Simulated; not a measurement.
Question: These are the eigenvalues of the occupied orbitals of an atom or ion with whole-number occupations (eV). Calculated with a radial shooting solver on a logarithmic mesh with Libxc functionals: non-relativistic Kohn-Sham, LDA (Slater exchange, Perdew-Wang correlation), spin-unpolarised, spherical densities, point nucleus.

1s: -122377.4
2s: -22043.38
2p: -21413.80
3s: -6095.072
3p: -5780.191
3d: -5189.894
4s: -1965.396
4p: -1815.004
4d: -1532.953
4f: -1139.365
5s: -784.2343
5p: -719.8455
5d: -603.2339
6s: -408.6743

Which element is it, and in what charge state? The configuration may be excited.

Answer: Z = 101, mendelevium, charge +21: Md21+ in [Hg]. The list shows which subshells hold electrons but not how many an open one holds; the 1s level, -4497.3 hartree, gives Z - s = 94.8 by -(Z - s)^2/2, which with screening narrows Z to a few neighbours, and the depths of the outer levels then fix element, charge and occupations together.

The calculation behind this needed 0.12 s of wall time on one thread (processor not recorded).
